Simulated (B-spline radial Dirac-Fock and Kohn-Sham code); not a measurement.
Scattering functions of Cl⁵⁺

System: the Cl⁵⁺ ion, [Ne] 3s2, inside a Watson sphere of charge -5 and radius 2 Å (a model of the Madelung potential; inside it an electron's potential energy is raised by 36.0 eV).

Input of the calculation (task.json; shells as n, l, electrons):

```json
{"items": [{
  "Z": 17,
  "q": 5,
  "cfg": [[1, 0, 2], [2, 0, 2], [2, 1, 6], [3, 0, 2]],
  "A": 35,
  "rrms": 3.3654,
  "watson": [-5, 2.0],
  "do": ["scatter"],
  "s": [0.0, 0.08, 0.1, 0.12, 0.14, 0.17, 0.2, 0.24, 0.29, 0.34, 0.41, 0.49, 0.58, 0.69, 0.83, 0.99, 1.18, 1.4, 1.68, 2.0, 2.39, 2.85, 3.4],
  "pz": [0, 0.1, 0.14, 0.21, 0.3, 0.43, 0.62, 0.89, 1.3, 1.8, 2.6, 3.8, 5.4, 7.8, 11.0, 16.0, 23.0, 34.0, 48.0, 69.0, 100.0],
  "hv_scatter": [1000, 2000, 5000, 10000, 30000, 50000, 200000, 500000]
}]}
```

Launch: `python xray_run.py task.json out`

Level of theory: Dirac-Fock densities; a radial finite-basis atomic code. f₀ is the Fourier transform of the spherical electron density, S the Waller-Hartree incoherent function, and s = sin θ/λ. The electron scattering factor follows from the Mott-Bethe formula f_e = 0.023934 Å⁻¹·(Z − f₀)/s².

```
s (Å⁻¹)      f₀       S  f_e (Å)
      0  12.000   0.000        –
   0.08  11.742   0.430   19.665
    0.1  11.603   0.646   12.917
   0.12  11.440   0.888    9.241
   0.14  11.256   1.146    7.014
   0.17  10.949   1.543    5.011
    0.2  10.614   1.932    3.821
   0.24  10.144   2.410    2.849
   0.29   9.553   2.929    2.119
   0.34   8.984   3.379    1.660
   0.41   8.254   3.953    1.245
   0.49   7.517   4.597    0.945
   0.58   6.779   5.319    0.727
   0.69   5.953   6.161    0.555
   0.83   4.986   7.117    0.417
   0.99   4.017   8.031    0.317
   1.18   3.107   8.868    0.239
    1.4   2.375   9.545    0.179
   1.68   1.824  10.096    0.129
      2   1.496  10.498    0.093
   2.39   1.285  10.842    0.066
   2.85   1.120  11.152    0.047
    3.4   0.949  11.430    0.033
```

f₀ starts at the number of electrons, 12, and has fallen to half at s ≈ 0.68 Å⁻¹. The sum of ⟨r²⟩ over the electrons is 5.652 bohr². For an ion f_e diverges as s goes to zero, because of the net charge.
